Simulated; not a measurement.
nickel atom (Ni), triplet (typed; the unrestricted solution is spin-contaminated).

Input for the program:
Input:
```yaml
crystal:
  periodic: [false, false, false]
  atoms:
    - {symbol: Ni, position_ang: [0.00000000, 0.00000000, 0.00000000]}
basis:
  gaussian:
    orbitals: STO-3G
hamiltonian:
  xc: pbe
magnetization: {spin_polarized: true, initial_magnetization: 2}
```

Q: What number of basis functions does the program with PBE/STO-3G give?

A: 18

Q: What <S^2> does PBE/STO-3G give?

A: 3.321

Q: Predict the total energy from PBE/STO-3G.

A: -1490.9369 Eh
